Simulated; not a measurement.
The numbers below are computed, except where a source is named.
Task: All-electron atom: Bk LXVII in [Ar] 3d10 4s2 4p1. Level of theory: Dirac Kohn-Sham, BLYP, spin-unpolarised, spherical densities, finite nucleus; open shells fill j = l - 1/2 first; Fermi nuclear charge, rms radius 5.82 fm (estimated from 0.836 A^(1/3) + 0.57 fm) (a radial shooting solver on a logarithmic mesh with Libxc functionals).

Spin-orbit splittings of the eigenvalues, e(l+1/2) - e(l-1/2), with zeta = 2 splitting/(2l+1) and mean radii in bohr:

| shell | occ. | splitting (eV) | zeta (eV) | <r> j=l-1/2 | <r> j=l+1/2 |
|---|---|---|---|---|---|
| 2p | 6 | 5021 | 3347 | 0.04167 | 0.05254 |
| 3p | 6 | 1224 | 815.9 | 0.1246 | 0.1428 |
| 3d | 10 | 245.3 | 98.11 | 0.1224 | 0.1276 |
| 4p | 1 | ? | ? | 0.2579 | 0.2833 |
| 4d | 0 | 88.65 | 35.46 | 0.2685 | 0.2753 |

Estimate the 4p splitting.

Result: 432.7 eV (zeta = 288.5 eV).

Time and hardware: the calculation behind this needed 0.09 s of wall time on one thread (processor not recorded).
